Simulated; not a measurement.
Reactions of CH5ClO2Si2 (`O=C[SiH](Cl)O[SiH3]`).

Calculated with an electronic-structure code (gas phase, PBE0-D4/def2-TZVP geometries, no zero-point term in ΔE). CCSD(T)/CBS adds triple-zeta CCSD(T) − MP2 to the extrapolated MP2 energy (def2 sets, frozen cores). This one scheme is used for every species. DFT in def2-TZVPP. B3LYP here is the variant with VWN-RPA as its local correlation; programs differ in this. Each species was taken in one conformer, which may not be the lowest.

```
                                                                   reaction  ωB97M-V (kJ/mol)  CCSD/CBS(def2) (kJ/mol)  MP2/CBS(def2) (kJ/mol)  B3LYP-D4 (kJ/mol)
                    `O=C[SiH](Cl)O[SiH3]` + H₂O → `O=C[SiH](O)Cl` + silanol                17                       22                      22                 21
            `O=C[SiH](Cl)O[SiH3]` + `BNC` → `BN(C)[SiH3]` + `O=C[SiH](O)Cl`                68                       71                      66                 73
                           `O=C[SiH](Cl)O[SiH3]` → `O=CO[SiH3]` + `[SiH]Cl`               262                      276                     293                263
        `O=C[SiH](Cl)O[SiH3]` + silanol → `[SiH3]O[SiH](Cl)O[SiH3]` + `C=O`              -148                     -154                    -153               -150
                  `O=C[SiH](Cl)O[SiH3]` + NH₃ → `N[SiH](Cl)O[SiH3]` + `C=O`               -83                      -86                     -87                -81
                      `O=C[SiH](Cl)O[SiH3]` + H₂ → `O=C[SiH2]O[SiH3]` + HCl                90                       85                      99                 89
          `O=C[SiH](Cl)O[SiH3]` + `C=NCO` → `C=NCO[SiH3]` + `O=C[SiH](O)Cl`                12                       15                      13                 14
`O=C[SiH](Cl)O[SiH3]` + `BN[SiH2]F` → `BN([SiH3])[SiH2]F` + `O=C[SiH](O)Cl`                64                       66                      63                 69
```

Q: Give the CCSD(T)/CBS values in the same order. (An estimate is asked.)

A: Computed: 22, 68, 275, -151, -83, 89, 14, 64 kJ/mol.

Largest T1 diagnostic: 0.016, for `O=CO[SiH3]`.

Wall times of runs on species here (2 to 13 atoms): PBE0-D4/def2-TZVPP single point (19 runs), 0.05 to 5.5 s each on 2 to 4 threads, plus one NVIDIA H100 GPU for 2 of the runs; PBE0-D4/def2-TZVP vibrational analysis (15 runs), 0.15 s to 3.8 min each on 2 to 4 threads, plus one NVIDIA H100 GPU for one of the runs. They ran on various AMD EPYC, Arm Neoverse and Intel Xeon processors (where recorded). Some hosts and some GPUs were shared with other jobs. The program was a development build.
